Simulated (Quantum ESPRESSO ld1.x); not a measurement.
Species: Lr2+. Configuration: [Rn] 5f14 7s1. All-electron calculation, scalar-relativistic Kohn-Sham, LDA (Slater exchange, Perdew-Wang correlation), spin-polarised, spherical densities, point nucleus, Perdew-Zunger self-interaction correction; open shells are filled with parallel spins first. Program: ld1.x of Quantum ESPRESSO 7.5.

Unscreened Slater integrals over Kohn-Sham orbitals (hartree). They are taken over the spin-up orbitals.

integral      value
F0(7s,7s)   0.30349
F0(7s,5f)   0.38411
G3(7s,5f)  0.020951
F0(7s,6p)   0.36717
G1(7s,6p)  0.045619
F0(7s,6s)   0.37811
G0(7s,6s)  0.016074
F0(5f,5f)   0.92546
F2(5f,5f)   0.45742
F4(5f,5f)   0.29882
F6(5f,5f)   0.21959
F0(5f,6p)   0.69246
F2(5f,6p)   0.29082
G2(5f,6p)   0.17698
G4(5f,6p)   0.13196
F0(5f,6s)   0.82322
G3(5f,6s)   0.24541
F0(6p,6p)   0.59946
F2(6p,6p)   0.32604
F0(6p,6s)   0.66434
G1(6p,6s)   0.39530
F0(6s,6s)   0.76734

The run behind this needed 6.8 s (wall time) on one thread (processor not recorded).
